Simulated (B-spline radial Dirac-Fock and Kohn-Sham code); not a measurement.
Relativistic shifts of the levels of Am¹¹⁺

System: the Am¹¹⁺ ion, configuration [Xe] 4f14 5d10 5f2 6s2 6p2.

Both columns are ΔSCF binding energies of the configuration average from a B-spline atomic structure program: non-relativistic Hartree-Fock with a point nucleus, and Dirac-Fock with a finite nucleus and the Coulomb interaction alone, averaged over the two j levels with weights 2j+1.

| shell | Hartree-Fock (eV) | Dirac-Fock (eV) | shift (eV) | shift (%) |
| --- | --- | --- | --- | --- |
| 1s | 108190.1 | 125986.6 | +17796.56 | +16.45 |
| 2s | 19182.6 | 24122.3 | +4939.72 | +25.75 |
| 2p | 18558.7 | 20264.9 | +1706.29 | +9.19 |
| 3s | 5082.2 | 6358.8 | +1276.54 | +25.12 |
| 3p | 4775.8 | 5265.9 | +490.06 | +10.26 |
| 3d | 4209.5 | 4177.3 | -32.22 | -0.77 |
| 4s | 1475.0 | 1825.9 | +350.91 | +23.79 |
| 4p | 1330.7 | 1459.1 | +128.39 | +9.65 |
| 4d | 1063.5 | 1050.0 | -13.47 | -1.27 |
| 4f | 690.6 | 646.0 | -44.59 | -6.46 |
| 5s | 472.5 | 560.9 | +88.37 | +18.70 |
| 5p | 412.0 | 440.0 | +28.04 | +6.81 |
| 5d | 303.7 | 296.9 | -6.77 | -2.23 |
| 5f | 182.7 | 172.7 | -9.96 | -5.45 |
| 6s | 187.7 | 211.7 | +24.02 | +12.80 |
| 6p | 168.2 | 175.4 | +7.21 | +4.28 |

Relativity binds 1s, 2s, 2p, 3s, 3p, 4s, 4p, 5s, 5p, 6s, 6p more strongly, among those listed most of all 2s in relative terms, and 3d, 4d, 4f, 5d, 5f more weakly, because the contracted s and p shells screen the nucleus better.

Values without a named source are computed, but for edge energies of neutral atoms, which are taken from tables.
